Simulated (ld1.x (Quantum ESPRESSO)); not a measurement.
Building the TM potential for mendelevium (Md) (BP86, scalar-relativistic).

ld1.x (Quantum ESPRESSO) 7.5 was run on this input:

```
&input
   title='Md', zed=101., rel=1, dft='BP', iswitch=3,
   config='[Rn] 5f13 6d0 7s2 7p0',
   nld=4, rlderiv=4.00, eminld=-7.0, emaxld=5.0, deld=0.02
 /
 &inputp
   pseudotype=2, tm=.true., lloc=2,
   nlcc=.false.,
   file_pseudopw='Md.UPF', file_wfcaegen='ae.wfc', file_wfcncgen='nc.wfc', file_beta='beta', file_chi='chi'
 /
4
6S  1  0   2.00   0.00  1.90  1.90  0.0
6P  2  1   6.00   0.00  2.75  2.75  0.0
5F  4  3  13.00   0.00  1.10  1.10  0.0
6D  3  2   0.00   0.00  3.70  3.70  0.0
 &test
   configts(1)='5f13 6s2 6p6 6d0 7s2 7p0'
 /
```

Command:

```bash
ld1.x < Md.in > Md.out
```

Resulting log (shortened: banner, matrices, multipoles, cross overlaps and the repeated all-electron block are left out):

```
[... start of the log left out ...]
     --------------------- Generating NC pseudopotential ---------------------

      Generating local pot.: lloc=2, matching radius rcloc =   3.7000

      Wfc   6S  rcut= 1.887  Using Troullier-Martins method

      Wfc   6P  rcut= 2.745  Using Troullier-Martins method

      Wfc   5F  rcut= 1.089  Using Troullier-Martins method

     ------------------- End of pseudopotential generation -------------------

     Computing logarithmic derivative in   4.01947

       Warning: n=4, l=3 expected 0 nodes, found 1
       Setting wfc to zero for this iteration
       (This warning will only be printed once per wavefunction)

       Warning: n=1, l=0 expected 0 nodes, found 1
       Setting wfc to zero for this iteration
       (This warning will only be printed once per wavefunction)

       Warning: n=2, l=1 expected 0 nodes, found 1
       Setting wfc to zero for this iteration
       (This warning will only be printed once per wavefunction)

       Warning: n=2, l=0 expected 1 nodes, found 2
       Setting wfc to zero for this iteration
       (This warning will only be printed once per wavefunction)

 %%%%%%%%%%%%%%%%%%%%%%%%%%%%%%%%%%%%%%%%%%%%%%%%%%%%%%%%%%%%%%%%%%%%%%%%%%%%%%
     Error in routine run_pseudo (1):
     Errors in PS-KS equation
 %%%%%%%%%%%%%%%%%%%%%%%%%%%%%%%%%%%%%%%%%%%%%%%%%%%%%%%%%%%%%%%%%%%%%%%%%%%%%%

     stopping ...
```

The run stopped because the pseudo-atom solver did not find the valence states with the expected number of nodes, which is the usual sign of a ghost state.

The run took about 1.2 s on one core of a shared server CPU.
